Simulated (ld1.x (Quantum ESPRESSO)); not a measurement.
# Logarithmic derivatives: H (Z = 1), PAW

ld1.x (Quantum ESPRESSO) 7.5 input, shortened:

```
&input
   title='H', zed=1., rel=1, dft='PBE', iswitch=3,
   config='1s1 2p-2'
 /
 &inputp
   pseudotype=3, lpaw=.true., tm=.true., lloc=-2, rcloc=0.95,
   nlcc=.false.,
   which_augfun='BESSEL', rmatch_augfun=0.85
 /
4
1S  1  0   1.00   0.00  0.90  1.20  0.0
1S  1  0   0.00   3.80  0.90  1.20  0.0
2P  2  1  -2.00   0.05  0.95  1.00  0.0
2P  2  1  -2.00   0.75  0.95  1.00  0.0
 &test
   configts(1)='1s1'
 /
```

The phase is arctan(r·u′/u) with u = r·R(r), unwrapped; energies in Ry, scanned from -2 to 5 Ry. A pole is an energy at which the radial function vanishes at the test radius. The pseudo phase is shifted by a multiple of π to meet the all-electron one at the reference energy, and phase errors are pseudo minus all-electron; the curves can meet again beyond the range given. Levels narrower than the energy grid can be missing from the lists of poles.

```tsv
channel	radius (bohr)	reference energy (Ry)	poles, all-electron	poles, pseudo	unbroken range about the reference energy with phases within 0.05 rad	phase error 1 Ry above the reference energy (rad)
s	1.29	-0.48	2.48	2.48	the whole range	+0.000
p	1.29	0.05	none	none	the whole range	+0.000
```

Phases in the p channel:

| E (Ry) | all-electron | pseudo |
| --- | --- | --- |
| -2.00 | 1.147 | 1.147 |
| -1.52 | 1.119 | 1.119 |
| -1.04 | 1.085 | 1.085 |
| -0.56 | 1.044 | 1.044 |
| -0.08 | 0.993 | 0.993 |
| 0.40 | 0.929 | 0.929 |
| 0.88 | 0.845 | 0.845 |
| 1.36 | 0.735 | 0.735 |
| 1.84 | 0.585 | 0.585 |
| 2.32 | 0.380 | 0.380 |
| 2.80 | 0.112 | 0.112 |
| 3.28 | -0.201 | -0.202 |
| 3.76 | -0.508 | -0.509 |
| 4.24 | -0.762 | -0.763 |
| 4.72 | -0.954 | -0.955 |

Run time: the run behind this took 0.6 s of wall time on one thread (processor not recorded).
